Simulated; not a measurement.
Mean bond length (Å) of eight silicon and germanium compounds: PBE-D3(BJ) beside B3LYP-D3(BJ), computed with an electronic-structure code for isolated molecules in the bases named; differences from unrounded values. The eight are the first of their class met in an unordered collection, after screening for sound electronic states; none was chosen by its value. Each level has its own optimised geometry.

```
molecule                                         basis  B3LYP-D3(BJ)  PBE-D3(BJ)  difference
--------------------------------------------  --------  ------------  ----------  ----------
silolane (C₄H₁₀Si), SMILES C1CC[SiH2]C1       def2-SVP         1.351       1.358       0.007
C₂H₁₀FNSi₂, SMILES FC[SiH2]NC[SiH3]           def2-SVP         1.420       1.429       0.009
C3H5NOSi, SMILES O[Si@@H]1C=CC=N1             def2-SVP         1.383       1.392       0.009
C₃H₁₀FNSi, SMILES C(N(C)C)[SiH2]F             def2-SVP         1.314       1.322       0.008
C₃H₆GeO, SMILES O=C1[CH2][GeH2][CH2]1         def2-SVP         1.432       1.438       0.006
C3H6N2Si, SMILES C1[SiH2]C=NCN=1              def2-SVP         1.387       1.395       0.009
C2H8O2Si2, SMILES C=C[Si@H](O)[SiH2]O         def2-SVP         1.434       1.444       0.010
B(OH)2(OSiH3) (BH5O3Si), SMILES OB(O)O[SiH3]  def2-SVP         1.352       1.363       0.011
```

PBE-D3(BJ) lies below B3LYP-D3(BJ) in 0 and above it in 8 of the eight; the mean signed difference is 0.009 and the largest 0.011 Å.
